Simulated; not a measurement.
Isolated molecules relaxed with PBE0-D4/def2-TZVP; ΔE leaves out vibrations. CCSD(T)/CBS adds triple-zeta CCSD(T) − MP2 to the extrapolated MP2 energy (def2 sets, frozen cores). Functionals use def2-TZVPP.

Consider the isomerisation: `C1CO[SiH2]C1` → `C[Si]1(C)CO1`.

```
             level  ΔE (kJ/mol)  difference from CCSD(T)/CBS
         revPBE-D4         44.0                        -13.2
        r2SCAN0-D4         54.7                         -2.5
      CAM-B3LYP-D4         59.1                          1.9
           ωB97X-V         60.4                          3.2
         CAM-B3LYP         57.3                          0.1
           LC-ωPBE         56.0                         -1.2
     CCSD/def2-SVP         92.4                         35.2
     HF/def2-TZVPP         81.2                         24.0
   CCSD/def2-TZVPP         63.3                          6.1
SCS-MP2/def2-QZVPP         60.0                          2.8
       CCSD(T)/CBS         57.2                            0
```

Largest T1 diagnostic among the species: 0.012.

From PBE to PBE0 (25 % exact exchange), in def2-TZVPP and without D4, ΔE moves by +14.3 kJ/mol. Leaving LDA and LC-ωPBE aside and taking each functional with its dispersion term where it has one, the values, not all of them listed here, spread over 26.5 kJ/mol, from PBE-D4 to BHLYP-D4. LDA lies +21.0 kJ/mol from PBE without D4.

CCSD(T)/CBS has its own doubt, a few kJ/mol and more with outer-core shells, so smaller differences from it don't rank the levels.

Wall-clock times of runs on species here (13 atoms): revPBE-D4/def2-TZVPP single point (2 runs), 2.6 to 3.6 s each; BHLYP-D4/def2-TZVPP single point (2 runs), 3.6 to 6 s each; wB97X-V/def2-TZVPP single point (2 runs), 9.5 to 14 s each; CCSD(T)/def2-TZVPP single point (2 runs), 3.9 to 5.8 min each. They ran on 4 threads of Arm Neoverse N1 or Arm Neoverse V1. The hosts were shared, so the times are rough. The program was a development build.
